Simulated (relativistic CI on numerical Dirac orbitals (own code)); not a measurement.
Sensitivity of the levels of Og⁸⁶⁺ to α and to the nuclear radius

Computed by Dirac-Coulomb-Breit CI, separate exchange-only KLI orbitals for each configuration, derivatives by finite differences, unscaled Slater integrals, QED left out (own radial code, finite nucleus).

CI space (outside the closed core [Ar] 3d10): 4s2 4p2, 4s2 4p 4d, 4s 4p3, 4s2 4d2, 4s2 4p 4f, 4p4, 4s 4p2 4d, 4s2 4f2. Levels of other configurations are missing.

With x = (α/α₀)² − 1 an excitation energy changes as ω = ω₀ + qx; K = 2q/ω₀ is the relative enhancement. Terms are leading LS components, so labels can repeat. The field-shift factor is F = δν/δ⟨r²⟩ for the transition from the lowest level.

Lowest level 4s2 4p2 3P_0.

| Level | ω₀ (cm⁻¹) | q (cm⁻¹) | F (GHz/fm²) |
| --- | --- | --- | --- |
| 4s2 4p2 3P_1 | 10573903 | 2.045e+07 | -62200 |
| 4s2 4p2 1D_2 | 10629919 | 2.041e+07 | -62200 |
| 4s 4p3 3P°_2 | 12433101 | 2.018e+07 | -219000 |
| 4s 4p3 1P°_1 | 12649034 | 2.014e+07 | -210000 |
| 4s2 4p 4d 3F°_2 | 13172313 | 2.069e+07 | -61400 |
| 4s2 4p 4d 3D°_1 | 13490874 | 2.06e+07 | -69200 |
| 4s 4p2 4d 3D_1 | 15037599 | 2.044e+07 | -219000 |
| 4s 4p2 4d 3D_2 | 15106863 | 2.045e+07 | -219000 |
| 4s2 4p 4d 3P°_2 | 15110053 | 2.261e+07 | -61000 |
| 4s2 4p 4d 3F°_3 | 15133518 | 2.261e+07 | -60200 |
| 4s 4p2 4d 3D_3 | 16934069 | 2.237e+07 | -216000 |
| 4s 4p2 4d 3D_2 | 17064694 | 2.235e+07 | -217000 |
| 4s2 4p 4f 3G_3 | 17774325 | 2.256e+07 | -59300 |

At this charge energies of transitions that change n are usually good to better than 1 %, and those within a shell (Δn = 0) to a few per cent.

Which transition from the lowest level has the largest |K|?

4s2 4p2 3P_1 at 10573903 cm⁻¹, K = 3.87.
